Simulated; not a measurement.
Consider the formal exchange of groups at a C–B bond: `C=CB(N)CF` + `CCCCC` → `C=CCCCCC` + `NBCF`.

Gas-phase electronic energies from the program, PBE0-D4/def2-TZVP geometries. CCSD(T)/CBS is the MP2 limit (def2-TZVPP, def2-QZVPP) plus CCSD(T) − MP2 in def2-TZVPP, frozen cores. One conformer a species, not always the lowest.

| species | CCSD(T)/CBS(def2) energy (Eh) |
| --- | --- |
| `C=CB(N)CF` | -297.68622 |
| `CCCCC` | -197.50171 |
| `C=CCCCCC` | -274.78906 |
| `NBCF` | -220.38912 |

(1) Work out ΔE.

Largest T1 diagnostic among the species: 0.012.

## Answers

(1) ΔE = (-274.78906) + (-220.38912) − (-297.68622) − (-197.50171) = 0.00975 Eh = +0.27 eV.

The D4 term adds −0.06 eV with B3LYP and −0.04 eV with PBE0; it sums over pairs of atoms, weighted by their polarisabilities, and B3LYP, whose exchange is more repulsive, gets the larger term. In def2-TZVPP, CCSD(T) changes the Hartree–Fock value by −0.08 eV (the triples alone add −0.01 eV) and MP2 changes it by −0.10 eV.

B3LYP here is the variant with VWN-RPA as its local correlation; programs differ in this.

Wall-clock times of runs on species here: CCSD(T)/def2-TZVPP single point (4 runs), 37 s to 5.8 min each. They ran on 2 to 4 threads of AMD EPYC 7R13 or Arm Neoverse V1, plus one NVIDIA H100 GPU for 2 of the runs. Shared hosts and GPUs; development build.
